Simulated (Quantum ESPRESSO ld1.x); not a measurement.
All-electron atom: the californium ion Cf8+ in [Rn] 5f4.

Method: scalar-relativistic Kohn-Sham, revPBE, spin-unpolarised, spherical densities, point nucleus; computed with ld1.x of Quantum ESPRESSO 7.5.

Energy parts (hartree):
total: -32930.706
kinetic: 40007.786
electron-nucleus: -84110.152
Hartree: 11697.224
exchange-correlation: -525.564

Orbitals (lengths in bohr, moments of r in powers of bohr):
orbital  occ.  eigenvalue (hartree)   <1/r>
1s          2              -4996.84   139.0
2s          2              -961.573   32.76
2p          6              -779.058   26.20
3s          2              -251.310   11.98
3p          6              -201.449   10.16
3d         10              -162.720   9.354
4s          2              -69.9564   5.245
4p          6              -53.7265   4.522
4d         10              -38.9774   4.082
4f         14              -23.8857   3.745
5s          2              -19.6566   2.423
5p          6              -14.4497   2.073
5d         10              -9.37248   1.761
6s          2              -6.25490   1.120
6p          6              -4.76062  0.9364
5f          4              -4.57818   1.342

The highest occupied level is 5f at -124.58 eV. The density falls to 0.001 e/bohr^3 at r = 2.83 bohr. Summed over all electrons, <r^2> = 34.73 bohr^2, which gives a Langevin (diamagnetic) susceptibility term of -27.5 x 10^-6 cm^3/mol.

Run on one thread of a shared host, so times are rough (Intel(R) Xeon(R) Processor @ 2.60GHz): 0.8 s of CPU time, 0.85 s wall, 34 iterations on 2149 mesh points.
